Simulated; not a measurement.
Cost and result up the ladder for Ti(OH)(NMe2)3 (C₆H₁₉N₃OTi) (30 atoms). Charge 0, multiplicity 1. Geometry: PBE-D4/def2-SVP.

Cartesian coordinates in Å:
```
Ti -0.079 0.661 -0.317
O -0.291 2.269 -1.170
H -0.191 2.526 -2.102
N -1.735 -0.015 0.361
C -2.750 0.923 0.793
C -2.124 -1.400 0.483
H -3.710 0.790 0.235
H -2.414 1.967 0.626
H -2.992 0.812 1.880
H -1.320 -2.062 0.103
H -2.328 -1.689 1.545
H -3.058 -1.629 -0.090
N 1.151 0.793 1.132
C 2.263 1.714 1.016
C 1.073 0.122 2.408
H 2.256 2.486 1.826
H 2.221 2.253 0.047
H 3.251 1.192 1.076
H 0.183 -0.536 2.446
H 1.975 -0.509 2.604
H 0.999 0.844 3.260
N 0.632 -0.703 -1.441
C -0.129 -0.932 -2.651
C 1.796 -1.543 -1.301
H 0.474 -0.750 -3.576
H -1.011 -0.256 -2.694
H -0.517 -1.979 -2.716
H 2.327 -1.304 -0.358
H 1.528 -2.630 -1.278
H 2.517 -1.414 -2.147
```

The program on 2 threads of AMD EPYC 7R13 on a shared host and a share (18 GiB) of an NVIDIA H100 80GB HBM3. Times are rough, and most runs start from the orbitals of an earlier one. No level here is sound enough to serve as a yardstick. Binding counts from free atoms at the same level (Ti triplet, O triplet, H doublet, N quartet, C triplet; other spins of the atoms weren't run), without zero-point energy or a counterpoise term.

The 6-31G sets use Cartesian d functions. B3LYP takes the VWN-RPA correlation. Correlated methods freeze 15 core orbitals; core or outer-core shells of Ti are correlated, in sets that lack core-valence functions. The rows differ in basis, and correlated rows in double-zeta sets carry the largest basis error. Single mean-field runs in def2-TZVP are fitted with def2-universal-jkfit.

Correlated methods converge slowly with the basis, most of all in double-zeta sets.

```csv
level,functions,binding energy per atom (eV),remarks
PBE0-D4/def2-SVP,266,4.06,–
CCSD(T)/def2-SVP,266,3.82,–
PBE-D4/def2-SVP,266,4.17,–
MP2/def2-TZVP,469,3.91,test for broken spin undecided
PBE0-D4/def2-TZVP,469,4.02,–
B3LYP-D4/6-31G,157,3.95,–
HF/6-31G,157,2.63,–
```

Question: Estimate how long each takes.

Answer: HF/6-31G 3.2 s; B3LYP-D4/6-31G 4.2 s; PBE-D4/def2-SVP 5 s; PBE0-D4/def2-TZVP 6 s; MP2/def2-TZVP 7.5 s; PBE0-D4/def2-SVP 8 s; CCSD(T)/def2-SVP 24 s. On shared hardware such times vary by a factor of up to 3.
